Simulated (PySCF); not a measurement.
Spinor energies of Fr⁶⁶⁺ (francium, charge +66)

Start: [Ar] 3d3; 3d3/2 filled at m_j = -1/2, +1/2, +3/2. Calculated with PySCF 2.14 in an uncontracted even-tempered set (15 s from 23 bohr⁻², ratio 2.8; 13 p from 29 bohr⁻², ratio 2.8; 8 d from 29 bohr⁻², ratio 2.8; 3 f from 93 bohr⁻², ratio 3): generalised Hartree-Fock with the X2C-1e Hamiltonian and a Gaussian nucleus; one run each with spin-orbit coupling (SO) switched off, then screened by Boettger's factors.

| spinor shell | electrons | ε, spin-free (eV) | ε, screened SO (eV) | weight of nominal j (screened SO) | rms radius, screened SO (bohr) |
| --- | --- | --- | --- | --- | --- |
| 1s1/2 | 2 | -106819.4 | -106756.5 | 1.000 | 0.0166 |
| 2s1/2 | 2 | -23714.2 | -23690.3 | 1.000 | 0.0667 |
| 2p1/2 | 2 | -20855.2 | -23011.7 | 1.000 | 0.0561 |
| 3s1/2 | 2 | -9076.7 | -9069.0 | 1.000 | 0.165 |
| 3p1/2 | 2 | -8237.9 | -8805.4 | 1.000 | 0.156 |
| 3p3/2 | 4 | -8237.9 | -8017.6 | 1.000 | 0.172 |
| 3d3/2 | 3 | -7601.8 | -7682.3 | 0.999 | 0.146 |

**Question.** Where does 2p3/2 lie, and what is the 2p spin-orbit splitting (screened SO)?

**Answer.** At -20042.1 eV, 2969.6 eV above 2p1/2.

```csv
quantity,spin-free,screened SO
E (hartree),-19534.03048,-19598.71945
M_J,3/2,3/2
⟨J²⟩,6.750,3.754
⟨L²⟩,12.000,7.525
⟨S²⟩,3.750,2.108
```

Each row is a mean over spinors that exchange with the open shell spreads, by up to 31.417 eV (3p1/2).

Breit and QED terms are absent; they matter most for the inner s and p1/2 levels.

Densities and radii are taken from the X2C orbitals without a picture-change correction, which distorts them close to the nucleus.

Without spin-orbit coupling the j labels of p, d and f shells carry no meaning; the spin-free column gives the mean over the occupied spinors of each nl shell, and its ⟨J²⟩ belongs to a mixture of degenerate components.

Timing: of two timed runs behind this, the shorter took 6.4 s of wall time and the longer 18 s, on one thread of Arm Neoverse N1. The hosts were shared with other jobs, which can slow a run. Work shared with other runs, such as the integrals, isn't counted.
